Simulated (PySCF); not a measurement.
From one molecule to another.

First species: C₄H₃F₃N₂S.
SMILES with atom numbers: `[NH2:1][c:2]1[n:3][c:4]([C:5]([F:6])([F:7])[F:8])[cH:9][s:10]1` (hydrogens: H11, H12 on N1; H13 on C9)

Second species: C4H3F3N2S.
SMILES: `c1(snnc1C(F)(F)F)C`

Levels: B3LYP/def2-SVPD for dipole moment, HOMO energy, LUMO energy, HOMO–LUMO gap, static isotropic polarisability and electronic spatial extent ⟨r²⟩ about the centre of nuclear charge; TDDFT B3LYP/def2-SVPD for lowest singlet excitation; TDA B3LYP/def2-SVPD for lowest triplet excitation (Tamm–Dancoff); GFN2-xTB for rotational constant A and rotational constant C. Geometries: GFN2-xTB. All species are isolated and taken at one optimised geometry, non-relativistic unless stated; the electronic structure was computed with PySCF and density fitting.

The conformers computed, where there is a choice (atom-mapped SMILES and torsion angles):
- `[NH2:1][c:2]1[n:3][c:4]([C:5]([F:6])([F:7])[F:8])[cH:9][s:10]1`: N3–C4–C5–F6 60°, H–N1–C2–N3 12°, H–N1–C2–N3 166°
- `[CH3:1][c:2]1[s:3][n:4][n:5][c:6]1[C:7]([F:8])([F:9])[F:10]`: N5–C6–C7–F8 120°

Values for the first species:

- Dipole moment: 4.89 D
- HOMO energy: -6.53 eV
- LUMO energy: -1.08 eV
- HOMO–LUMO gap: 5.45 eV
- Lowest singlet excitation: 4.68 eV
- Lowest triplet excitation (Tamm–Dancoff): 3.49 eV
- Static isotropic polarisability: 83.1 au
- Electronic spatial extent ⟨r²⟩ about the centre of nuclear charge: 1677 bohr²
- Rotational constant A: 2.383 GHz
- Rotational constant C: 0.627 GHz

Question: Estimate the same properties for the second species, and the change in each.

Answer: 
```
                                                         property       first      second  second less first
                                                    dipole moment      4.89 D      4.44 D            -0.45 D
                                                      HOMO energy    -6.53 eV    -7.59 eV           -1.06 eV
                                                      LUMO energy    -1.08 eV    -2.30 eV           -1.22 eV
                                                    HOMO–LUMO gap     5.45 eV     5.29 eV           -0.16 eV
                                        lowest singlet excitation     4.68 eV     3.97 eV           -0.71 eV
                         lowest triplet excitation (Tamm–Dancoff)     3.49 eV     3.31 eV           -0.18 eV
                                  static isotropic polarisability     83.1 au     79.2 au            -3.9 au
electronic spatial extent ⟨r²⟩ about the centre of nuclear charge  1677 bohr²  1504 bohr²         -173 bohr²
                                            rotational constant A   2.383 GHz   2.116 GHz         -0.267 GHz
                                            rotational constant C   0.627 GHz   0.712 GHz         +0.085 GHz
```

On the first: No computed singlet falls in the visible range (750 to 380 nm, 1.65 to 3.26 eV); S1 lies 1.42 eV above its blue end. The vertical singlet–triplet gap S1 − T1 is 1.19 eV (TDDFT singlet less Tamm–Dancoff triplet; S1: HOMO→LUMO+1, weight 0.92; T1: HOMO→LUMO, weight 0.95).

On the second: In atomic units the dipole is 1.75 e·bohr (1 au = 2.5417 D). The polarisability is 11.74 Å³ as a volume (1 au = 0.148185 Å³), or 0.94 au for each of the 84 electrons. GFN2-xTB frequencies show an imaginary mode (37i cm⁻¹), so this geometry is no minimum at that level.

Time and hardware: of two timed runs behind this (TDDFT B3LYP/def2-SVPD; inputs of 13 atoms), the shorter took 55 s of wall time and the longer 2.3 min, on one thread (processor not recorded).
